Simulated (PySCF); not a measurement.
Cost against size for one kind of job: GIAO PBE0/pcSseg-1 NMR shielding, non-relativistic, gas phase (PySCF 2.14.0, density-fitted response routines); work: shieldings, ring-centre shieldings, charges and field gradients. Hardware: Arm Neoverse V1, one thread, no GPU, shared host. Other jobs ran on the host; a repeat could differ by tens of per cent or more.

```json
{"species (SMILES)": "Fc1cscc1C(F)F", "atoms": "12", "electrons": "76", "basis functions": "175", "SCF cycles": "14", "wall time": "?"}
{"species (SMILES)": "C=C(Br)c1cnccn1", "atoms": "14", "electrons": "90", "basis functions": "202", "SCF cycles": "12", "wall time": "?"}
{"species (SMILES)": "C#CCC#Cc1cccc(F)c1", "atoms": "19", "electrons": "82", "basis functions": "239", "SCF cycles": "15", "wall time": "58 s"}
{"species (SMILES)": "C#CC1=CC(=C)C(F)=C1C#CC", "atoms": "19", "electrons": "82", "basis functions": "239", "SCF cycles": "16", "wall time": "68 s"}
{"species (SMILES)": "C/C=C/[Si@@H]1C[C@@H](C)[SiH2]N1", "atoms": "24", "electrons": "86", "basis functions": "242", "SCF cycles": "13", "wall time": "?"}
{"species (SMILES)": "C=CP(=O)(C=C)c1ccsc1", "atoms": "20", "electrons": "96", "basis functions": "246", "SCF cycles": "14", "wall time": "67 s"}
{"species (SMILES)": "O=[P@@]1(c2cccs2)C=CCC1", "atoms": "20", "electrons": "96", "basis functions": "246", "SCF cycles": "15", "wall time": "70 s"}
{"species (SMILES)": "N#C[SiH2]CNCC1CCC1", "atoms": "24", "electrons": "84", "basis functions": "247", "SCF cycles": "14", "wall time": "65 s"}
{"species (SMILES)": "P[Si@@H](Br)[SiH2][C@@H]1CC[SiH2]1", "atoms": "20", "electrons": "122", "basis functions": "248", "SCF cycles": "12", "wall time": "1.8 min"}
{"species (SMILES)": "C[C@@]1(CC=O)OC[CH2][Ge@H]1[F]", "atoms": "21", "electrons": "104", "basis functions": "249", "SCF cycles": "13", "wall time": "84 s"}
{"species (SMILES)": "CC(=O)C[O][Ge]1([F])[CH2]C[CH2]1", "atoms": "21", "electrons": "104", "basis functions": "249", "SCF cycles": "13", "wall time": "79 s"}
```

Question: Estimate the withheld figures.

Answer: `Fc1cscc1C(F)F`: 22 s; `C=C(Br)c1cnccn1`: 37 s; `C/C=C/[Si@@H]1C[C@@H](C)[SiH2]N1`: 58 s.

Question: Which species took longest, and how many times the shortest run?

Answer: `P[Si@@H](Br)[SiH2][C@@H]1CC[SiH2]1`, at 1.8 min: about 4.9 times the shortest (22 s).
